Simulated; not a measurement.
Initial-state core-level shifts of neutral berkelium when its valence configuration changes from [Rn] 5f9 7s2. All-electron calculation, Dirac Kohn-Sham, PBE, spin-unpolarised, spherical densities, point nucleus; open shells fill j = l - 1/2 first. Program: a radial shooting solver on a logarithmic mesh with Libxc functionals. Shifts are changes of the shell-averaged eigenvalues in eV (positive: less bound).

valence                   2p       3p       5p       6s
5f8 6d1 7s2           -4.639   -4.960   -4.823   -3.332
5f9 7s1 7p1           -1.213   -1.202   -1.210   -1.263
5f7 7s2 7p2          -14.679  -15.346  -14.948  -11.624
5f9 6d0.5 7s1.5       +0.252   +0.243   +0.254   +0.304
5f9 7p2               -2.311   -2.289   -2.307   -2.410
5f8.5 7s2 7p0.5       -3.356   -3.489   -3.449   -2.822
5f8.5 6d0.5 7s2       -2.288   -2.436   -2.383   -1.694
5f7.5 6d0.5 7s2 7p1   -9.466   -9.953   -9.713   -7.385

Cost: 9 timed runs behind this took 0.16 to 0.18 s of wall time each (median 0.17 s), on one thread (processor not recorded).
